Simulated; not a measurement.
The gradient vanishes at this geometry of CH6Si2 (point group Cs).

```xyz
9

C     -0.0864     0.3033    -0.7504
Si    -1.6478    -0.1451     0.0732
Si     1.6362    -0.0186    -0.2550
H     -1.8192    -1.3842     0.9086
H     -2.8464     0.0146    -0.8078
H     -1.5571     1.0574     0.9912
H      1.6350     1.1804     0.6722
H      2.6222     0.2264    -1.3532
H      2.0636    -1.2343     0.5210
```
Charge 0, spin multiplicity 1.

Task: Minimum or saddle, according to PBE/def2-TZVP, restricted as run?

Result: First-order saddle, 223i cm⁻¹. Modes (cm⁻¹): 223i, 115, 198, 209, 477, 564 (the lowest ones). The lowest imaginary mode moves mainly H7, H6, H8, H5. Stepping along it and relaxing lowers the energy by 69.0 kcal/mol: it rearranges (lost Si3–H7; formed C1–H7), SMILES [SiH2]=C[SiH3], and the point group is then Cs (minimum). Another start of this set ends 10.1 kcal/mol lower than the final point (C1[SiH2][SiH2]1; C2v).  At the first point: The multiplicity was held at 1; other spin states were not compared, and one may lie lower.
